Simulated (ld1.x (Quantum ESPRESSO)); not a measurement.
**PBE PAW dataset for Nd (Z = 60), fully relativistic all-electron reference.**

```json
{"Element": "Nd", "Generator": "ld1.x (Quantum ESPRESSO) 7.5", "Type": "PAW", "Functional": "PBE", "Relativity": "fully relativistic", "Frozen core": "[Kr] 4d10", "Valence charge": "14", "Reference configuration": "4f3 5s2 5p6 5d1 6s2 6p0", "Partial waves": "5s (bound): rcut 1.85, rcutus 2.10 bohr; 6s (bound): rcut 1.85, rcutus 2.10 bohr; 5p (bound): rcut 2.20, rcutus 2.40 bohr; 6p (bound, empty): rcut 2.20, rcutus 2.40 bohr; 5d (bound): rcut 2.50, rcutus 3.35 bohr; 5d channel at 0.1 Ry: rcut 2.50, rcutus 3.35 bohr; 4f (bound): rcut 0.95, rcutus 1.05 bohr; 4f channel at 0.05 Ry: rcut 0.95, rcutus 1.05 bohr", "Local potential": "all-electron potential smoothed inside 2.20 bohr (lloc = -1)", "Core correction": "Bessel-smoothed model core inside 0.60 bohr", "Augmentation charge": "PSQ, inside the norm-conserving radii"}
```

Open shells are filled in proportion to 2j + 1 (rel_dist='average').

Calculated quality:

| Item | Value |
| --- | --- |
| Configuration tests | test run stopped at test 1 of 7 (negative rho) |
| Density cutoff estimated by the generator | 593 Ry |

The ghost test of this file was not conclusive.

Generation and tests took about 2.9 s on one core of a shared server CPU.
